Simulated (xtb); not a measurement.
xtb input (GFN2-xTB):

```bash
xtb mol.xyz --gfn 2 --sp --chrg -1 --uhf 1
```
mol.xyz:
```
3

Li    -0.00000000    -0.00000000    -1.25868851
O      0.00000000     0.00000000     0.31385345
H      0.00000000     0.00000000     1.26523792
```

Output:

```
-----------------------------------------------------------
     |                   =====================                   |
     |                           x T B                           |
     |                   =====================                   |
     |                         S. Grimme                         |
     |          Mulliken Center for Theoretical Chemistry        |
     |                    University of Bonn                     |
      -----------------------------------------------------------

   xtb is free software: you can redistribute it and/or modify it under
   the terms of the GNU Lesser General Public License as published by
   the Free Software Foundation, either version 3 of the License, or
   (at your option) any later version.

   xtb is distributed in the hope that it will be useful,
   but WITHOUT ANY WARRANTY; without even the implied warranty of
   MERCHANTABILITY or FITNESS FOR A PARTICULAR PURPOSE.  See the
   GNU Lesser General Public License for more details.

   Cite this work as:
   * C. Bannwarth, E. Caldeweyher, S. Ehlert, A. Hansen, P. Pracht,
     J. Seibert, S. Spicher, S. Grimme, WIREs Comput. Mol. Sci., 2020, 11,
     e01493. DOI: 10.1002/wcms.1493

   for GFN2-xTB:
   * C. Bannwarth, S. Ehlert and S. Grimme., J. Chem. Theory Comput., 2019,
     15, 1652-1671. DOI: 10.1021/acs.jctc.8b01176
   for GFN1-xTB:
   * S. Grimme, C. Bannwarth, P. Shushkov, J. Chem. Theory Comput., 2017,
     13, 1989-2009. DOI: 10.1021/acs.jctc.7b00118
   for GFN0-xTB:
   * P. Pracht, E. Caldeweyher, S. Ehlert, S. Grimme, ChemRxiv, 2019, preprint.
     DOI: 10.26434/chemrxiv.8326202.v1
   for GFN-FF:
   * S. Spicher and S. Grimme, Angew. Chem. Int. Ed., 2020, 59, 15665-15673.
     DOI: 10.1002/anie.202004239

   for ALPB and GBSA implicit solvation:
   * S. Ehlert, M. Stahn, S. Spicher, S. Grimme, J. Chem. Theory Comput.,
     2021, 17, 4250-4261. DOI: 10.1021/acs.jctc.1c00471

   for ddCOSMO and CPCM-X implicit solvation:
   * M. Stahn, S. Ehlert, S. Grimme, J. Phys. Chem. A,
     2023, XX, XXXX-XXXX. DOI: 10.1021/acs.jpca.3c04382

   for DFT-D4:
   * E. Caldeweyher, C. Bannwarth and S. Grimme, J. Chem. Phys., 2017,
     147, 034112. DOI: 10.1063/1.4993215
   * E. Caldeweyher, S. Ehlert, A. Hansen, H. Neugebauer, S. Spicher,
     C. Bannwarth and S. Grimme, J. Chem. Phys., 2019, 150, 154122.
     DOI: 10.1063/1.5090222
   * E. Caldeweyher, J.-M. Mewes, S. Ehlert and S. Grimme, Phys. Chem. Chem. Phys.
     2020, 22, 8499-8512. DOI: 10.1039/D0CP00502A

   for sTDA-xTB:
   * S. Grimme and C. Bannwarth, J. Chem. Phys., 2016, 145, 054103.
     DOI: 10.1063/1.4959605

   in the mass-spec context:
   * V. Asgeirsson, C. Bauer and S. Grimme, Chem. Sci., 2017, 8, 4879.
     DOI: 10.1039/c7sc00601b
   * J. Koopman and S. Grimme, ACS Omega 2019, 4, 12, 15120-15133.
     DOI: 10.1021/acsomega.9b02011

   for metadynamics refer to:
   * S. Grimme, J. Chem. Theory Comput., 2019, 155, 2847-2862
     DOI: 10.1021/acs.jctc.9b00143

   for SPH calculations refer to:
   * S. Spicher and S. Grimme, J. Chem. Theory Comput., 2021, 17, 1701-1714
     DOI: 10.1021/acs.jctc.0c01306

   for ONIOM refer to:
   * C. Plett, A. Katbashev, S. Ehlert, S. Grimme, M. Bursch,
     Phys. Chem. Chem. Phys., 2023, 25, 17860-17868. DOI: 10.1039/D3CP02178E

   for DIPRO refer to:
   * J. Kohn, N. Gildemeister, S. Grimme, D. Fazzi, A. Hansen,
     J. Chem. Phys., 2023, just accepted.

   for PTB refer to:
   * S. Grimme, M. Mueller, A. Hansen, J. Chem. Phys., 2023, 158, 124111.
     DOI: 10.1063/5.0137838

   with help from (in alphabetical order)
   P. Atkinson, C. Bannwarth, F. Bohle, G. Brandenburg, E. Caldeweyher
   M. Checinski, S. Dohm, S. Ehlert, S. Ehrlich, I. Gerasimov, C. Hölzer
   A. Katbashev, J. Kohn, J. Koopman, C. Lavigne, S. Lehtola, F. März, M. Müller,
   F. Musil, H. Neugebauer, J. Pisarek, C. Plett, P. Pracht, F. Pultar,
   J. Seibert, P. Shushkov, S. Spicher, M. Stahn, M. Steiner, T. Strunk,
   J. Stückrath, T. Rose, and J. Unsleber

   ID    Z sym.   atoms
    1    3 Li     1
    2    8 O      2
    3    1 H      3

           -------------------------------------------------
          |                Calculation Setup                |
           -------------------------------------------------

           -------------------------------------------------
          |                 G F N 2 - x T B                 |
           -------------------------------------------------

        Reference                      10.1021/acs.jctc.8b01176
      * Hamiltonian:
        H0-scaling (s, p, d)           1.850000    2.230000    2.230000
        zeta-weighting                 0.500000
      * Dispersion:
        s8                             2.700000
        a1                             0.520000
        a2                             5.000000
        s9                             5.000000
      * Repulsion:
        kExp                           1.500000    1.000000
        rExp                           1.000000
      * Coulomb:
        alpha                          2.000000
        third order                    shell-resolved
        anisotropic                    true
        a3                             3.000000
        a5                             4.000000
        cn-shift                       1.200000
        cn-exp                         4.000000
        max-rad                        5.000000

          ...................................................
          :                      SETUP                      :
          :.................................................:
          :  # basis functions                   9          :
          :  # atomic orbitals                   9          :
          :  # shells                            5          :
          :  # electrons                         9          :
          :  max. iterations                   250          :
          :  Hamiltonian                  GFN2-xTB          :
          :  restarted?                      false          :
          :  GBSA solvation                  false          :
          :  PC potential                    false          :
          :  electronic temp.          300.0000000     K    :
          :  accuracy                    1.0000000          :
          :  -> integral cutoff          0.2500000E+02      :
          :  -> integral neglect         0.1000000E-07      :
          :  -> SCF convergence          0.1000000E-05 Eh   :
          :  -> wf. convergence          0.1000000E-03 e    :
          :  Broyden damping             0.4000000          :
          :  net charge                         -1          :
          :  unpaired electrons                  1          :
          ...................................................

 iter      E             dE          RMSdq      gap      omega  full diag
   1     -4.6792740 -0.467927E+01  0.139E+01    3.99       0.0  T
   2     -4.9516174 -0.272343E+00  0.135E+01    3.23       1.0  T
   3     -4.9532893 -0.167192E-02  0.106E+01    3.29       1.0  T
   4     -4.9556278 -0.233857E-02  0.108E+00    3.59       1.0  T
   5     -4.9558321 -0.204279E-03  0.312E-01    3.60       1.0  T
   6     -4.9558544 -0.222646E-04  0.187E-01    3.62       1.0  T
   7     -4.9558657 -0.113166E-04  0.446E-02    3.63       1.3  T
   8     -4.9558663 -0.568743E-06  0.472E-03    3.63      12.2  T
   9     -4.9558663 -0.240514E-09  0.262E-03    3.63      22.0  T
  10     -4.9558663 -0.632590E-09  0.957E-04    3.63      60.3  T
  11     -4.9558663 -0.128574E-09  0.117E-04    3.63     494.2  T

   *** convergence criteria satisfied after 11 iterations ***

         #    Occupation            Energy/Eh            Energy/eV
      -------------------------------------------------------------
         1        2.0000           -0.3481328              -9.4732
         2        2.0000           -0.2231238              -6.0715
         3        2.0000           -0.1083733              -2.9490
         4        2.0000           -0.1083733              -2.9490
         5        1.0000            0.0764976               2.0816 (HOMO)
         6                          0.2098761               5.7110 (LUMO)
         7                          0.2098761               5.7110
         8                          0.3452333               9.3943
         9                          0.6819283              18.5562
      -------------------------------------------------------------
                  HL-Gap            0.1333784 Eh            3.6294 eV
             Fermi-level            0.0636245 Eh            1.7313 eV

 SCC (total)                   0 d,  0 h,  0 min,  0.002 sec
 SCC setup                      ...        0 min,  0.000 sec (  5.841%)
 Dispersion                     ...        0 min,  0.000 sec (  1.700%)
 classical contributions        ...        0 min,  0.000 sec (  1.577%)
 integral evaluation            ...        0 min,  0.000 sec (  7.865%)
 iterations                     ...        0 min,  0.001 sec ( 64.757%)
 molecular gradient             ...        0 min,  0.000 sec ( 11.252%)
 printout                       ...        0 min,  0.000 sec (  6.472%)

         :::::::::::::::::::::::::::::::::::::::::::::::::::::
         ::                     SUMMARY                     ::
         :::::::::::::::::::::::::::::::::::::::::::::::::::::
         :: total energy              -4.923836582715 Eh    ::
         :: gradient norm              0.043173621484 Eh/a0 ::
         :: HOMO-LUMO gap              3.629412168662 eV    ::
         ::.................................................::
         :: SCC energy                -4.955866271275 Eh    ::
         :: -> isotropic ES            0.218401898136 Eh    ::
         :: -> anisotropic ES         -0.012101410591 Eh    ::
         :: -> anisotropic XC         -0.010962606884 Eh    ::
         :: -> dispersion             -0.000496498037 Eh    ::
         :: repulsion energy           0.032029688560 Eh    ::
         :: add. restraining           0.000000000000 Eh    ::
         :: total charge              -1.000000000000 e     ::
         :::::::::::::::::::::::::::::::::::::::::::::::::::::

           -------------------------------------------------
          |                Property Printout                |
           -------------------------------------------------

    * Orbital Energies and Occupations

         #    Occupation            Energy/Eh            Energy/eV
      -------------------------------------------------------------
         1        2.0000           -0.3481328              -9.4732
         2        2.0000           -0.2231238              -6.0715
         3        2.0000           -0.1083733              -2.9490
         4        2.0000           -0.1083733              -2.9490
         5        1.0000            0.0764976               2.0816 (HOMO)
         6                          0.2098761               5.7110 (LUMO)
         7                          0.2098761               5.7110
         8                          0.3452333               9.3943
         9                          0.6819283              18.5562
      -------------------------------------------------------------
                  HL-Gap            0.1333784 Eh            3.6294 eV
             Fermi-level            0.0636245 Eh            1.7313 eV

     #   Z          covCN         q      C6AA      α(0)
     1   3 Li       0.666    -0.310   104.287    34.877
     2   8 O        1.468    -0.764    29.660     7.341
     3   1 H        0.810     0.074     2.075     2.262

 Mol. C6AA /au·bohr⁶  :        241.960859
 Mol. C8AA /au·bohr⁸  :      12098.618587
 Mol. α(0) /au        :         44.480764

Wiberg/Mayer (AO) data.
largest (>0.10) Wiberg bond orders for each atom

 ---------------------------------------------------------------------------
Note: The following floating-point exceptions are signalling: IEEE_DENORMAL
normal termination of xtb
     #   Z sym  total        # sym  WBO       # sym  WBO       # sym  WBO
 ---------------------------------------------------------------------------
     1   3 Li   0.600 --     2 O    0.600
     2   8 O    1.596 --     3 H    0.995     1 Li   0.600
     3   1 H    0.994 --     2 O    0.995
 ---------------------------------------------------------------------------

Topologies differ in total number of bonds
Writing topology from bond orders to xtbtopo.mol

molecular dipole:
                 x           y           z       tot (Debye)
 q only:        0.000       0.000       0.460
   full:       -0.000       0.000       2.087       5.305
molecular quadrupole (traceless):
                xx          xy          yy          xz          yz          zz
 q only:        0.799       0.000       0.799       0.000       0.000      -1.598
  q+dip:        3.753       0.000       3.753       0.000       0.000      -7.506
   full:        4.183       0.000       4.183       0.000       0.000      -8.367

           -------------------------------------------------
          | TOTAL ENERGY               -4.923836582715 Eh   |
          | GRADIENT NORM               0.043173621484 Eh/α |
          | HOMO-LUMO GAP               3.629412168662 eV   |
           -------------------------------------------------

------------------------------------------------------------------------
------------------------------------------------------------------------
 total:
 SCF:
```
